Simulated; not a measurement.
The numbers below are computed, except where a source is named.
Orbital eigenvalues (eV) of the francium ion Fr+, [Rn], at several levels of relativity; Dirac values are averaged over j with weights 2j + 1. Spin-unpolarised spherical Kohn-Sham, PBEsol, point nucleus unless stated (finite: rms radius 5.6951 fm), a radial shooting solver on a logarithmic mesh with Libxc functionals. A level marked "c x" has the speed of light scaled by that factor and shares open shells by 2j + 1; other Dirac levels either fill j = l - 1/2 first or share by 2j + 1.

| shell | non-rel. | scalar-rel., finite nucleus | Dirac, low j first | Dirac, 2j+1 shares, finite nucleus | change of magnitude, last against first (%) |
|---|---|---|---|---|---|
| 3s | -3759.7 | -4576.1 | -4565.0 | -4560.9 | +21.31 |
| 3p | -3504.5 | -3770.7 | -3809.8 | -3809.9 | +8.71 |
| 3d | -3027.4 | -3009.0 | -2999.1 | -2999.3 | -0.93 |
| 4s | -899.72 | -1110.7 | -1107.7 | -1106.7 | +23.00 |
| 4p | -784.73 | -846.93 | -857.12 | -857.15 | +9.23 |
| 4d | -571.18 | -560.54 | -558.42 | -558.47 | -2.22 |
| 4f | -278.06 | -249.57 | -248.22 | -248.26 | -10.72 |
| 5s | -182.01 | -226.84 | -226.04 | -225.79 | +24.05 |
| 5p | -140.14 | -148.82 | -150.99 | -151.01 | +7.75 |
| 5d | -68.991 | -62.922 | -62.498 | -62.513 | -9.39 |
| 6s | -27.584 | -33.773 | -33.595 | -33.555 | +21.65 |
| 6p | -17.355 | -17.451 | -17.748 | -17.751 | +2.28 |

Time and hardware: 4 timed runs behind this took 0.17 to 0.24 s of wall time each, on one thread (processor not recorded).
